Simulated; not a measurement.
The gradient vanishes at this geometry of [MoH5]+.

```xyz
6

Mo     0.3332     0.0000     0.0000
H     -0.5837     0.0000     1.3923
H     -0.5837     0.0000    -1.3923
H      2.0013     0.0000     0.0000
H     -0.5837     1.3923     0.0000
H     -0.5837    -1.3923     0.0000
```
Charge +1, spin multiplicity 1.

### Question
Is this stationary point a minimum or a saddle point for PBE/def2-TZVP with def2 ECPs, restricted? Give the evidence from the Hessian.

### Answer
Saddle of order 3, 532i, 219i, 219i cm⁻¹. Harmonic wavenumbers (cm⁻¹): 532i, 219i, 219i, 851, 1014, 1046, 1046, 1944, 1970, 1996, 1996, 2005. The lowest imaginary mode moves mainly H2, H3, H6, H5. Stepping along it and relaxing lowers the energy by 9.28 kJ/mol: the bonds are kept, in a shape that is five-coordinate with largest angles of 123° and 123° (that point against this one: sorted bond angles differing by up to 21°), and the point group is then C2v (first-order saddle, 598i cm⁻¹). Further pushes lead 23.10 kJ/mol lower still, to a minimum (same bonds, five-coordinate with largest angles of 120° and 120°; Cs).
